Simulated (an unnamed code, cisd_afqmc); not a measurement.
System: BNH3, charge 0, doublet. BNH3 (SMILES B[NH], doublet).
wB97X-D3(BJ)/def2-SVP geometry:
```xyz
5

B     -0.3774     0.2082     0.5514
N      0.3403    -0.1908    -0.5063
H      0.1899     0.6333     1.5444
H     -1.5948     0.1480     0.5219
H      0.9100    -0.4869    -1.2798
```
Charge 0, spin multiplicity 2.

Total energies in cc-pVTZ, 11 correlated electrons, 2 frozen orbitals. Open shells are spin-unrestricted; no spin-orbit coupling. Cores are frozen in correlated methods. No relativity. AFQMC/CISD: phaseless, guided by CISD from CCSD amplitudes; bars are statistical, one sigma. Outlying blocks are dropped, and bars are widened where a walk drifts. Over all cases where full CI ran beside it in this data, AFQMC minus full CI had a median of +0.1 mEh and passed +0.4 mEh in a tenth of the cases.

| method | program | energy (Eh) | minus AFQMC/CISD (mEh) |
|---|---|---|---|
| HF | unnamed code | -80.87212 | 325.0 ± 0.2 |
| MP2 | unnamed code | -81.15435 | 42.7 ± 0.2 |
| CCSD | unnamed code | -81.18445 | 12.6 ± 0.2 |
| CCSD(T) | unnamed code | -81.19602 | 1.1 ± 0.2 |
| AFQMC/CISD | cisd_afqmc | -81.1971 ± 0.0002 | 0.0 |

The unnamed code is a first-principles code.
